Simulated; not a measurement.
Values are calculated unless marked as measured or tabulated.
Pu40+, configuration [Kr] 4d10 4f8 (the NIST ground configuration). Level of theory: scalar-relativistic Kohn-Sham, LB94 model potential, spin-polarised, spherical densities, finite nucleus; open shells are filled with parallel spins first (spin-orbit coupling, left out, can overturn this in heavy ions); Fermi nuclear charge, rms radius 5.8948 fm (a radial shooting solver on a logarithmic mesh with Libxc functionals).

Normalised radial functions P(r) = r R(r), r in bohr:

```
   r/bohr * 4d down (the largest magnitude, 1.99, reaches the edge; | marks zero)
 0.001237                             *
 0.001585                             *
 0.002015                             *
 0.002562                             *
 0.003256                             *
  0.00414                             *
 0.005263                             *
  0.00669                             *
 0.008505                             *
   0.0109                             *
  0.01385                             |*
  0.01761                             | *
  0.02239                             |  *
  0.02846                             |   *
  0.03618                             |      *
    0.046                             |         *
  0.05848                             |             *
  0.07494                             |               *
  0.09526                             |               *
   0.1211                             |          *
    0.154                             |*
   0.1957                 *           |
   0.2488      *                      |
   0.3163  *                          |
   0.4021       *                     |
   0.5152                 *           |
    0.655                        *    |
   0.8327                            *|
    1.059                             *
```

4d down: eigenvalue -2206.5 eV, 1 radial node at r = 0.157 bohr, <r> = 0.326 bohr, 90 % of the charge inside 0.478 bohr.

The calculation behind this needed 0.45 s on one thread (processor not recorded).
